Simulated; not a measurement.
Spin states of [W(O)3]+, started from a rough parent molecule geometry. Each multiplicity (2, 4) was relaxed separately from this start (or a copy with other small noise):

```xyz
4

W      0.0075    -0.0211    -0.0018
O      1.5557    -0.3445    -0.7056
O     -0.5404    -0.8273     1.4061
O     -1.0229     1.1929    -0.6987
```

Charge 1. Energies are electronic, without zero-point terms. Only these multiplicities were tried. The multiplicity alone is fixed; the spatial state is the one that the search reached.

### Question
What spin state does PBE0/def2-TZVP with def2 ECPs (unrestricted) prefer here?

### Answer
Doublet < quartet. The doublet lies lowest; the quartet follows 49.1 kcal/mol above it.

```json
[
 {"state": "doublet", "ΔE (kcal/mol)": "0.0", "<S²>": "0.77", "point group": "Cs", "bonding": "same bonds, pyramidal, angles summing to 309°", "Hessian": "minimum"},
 {"state": "quartet", "ΔE (kcal/mol)": "49.1", "<S²>": "3.77", "point group": "Cs", "bonding": "same bonds, pyramidal, angles summing to 348°", "Hessian": "minimum"}
]
```

- doublet: distances W1–O2 1.681 Å, W1–O3 1.681 Å, W1–O4 1.828 Å; angles at W1 102, 102, 106°.
- quartet: distances W1–O2 1.848 Å, W1–O3 1.663 Å, W1–O4 1.848 Å; angles at W1 113, 113, 123°.

Spin–orbit coupling is left out, which matters for heavy atoms.
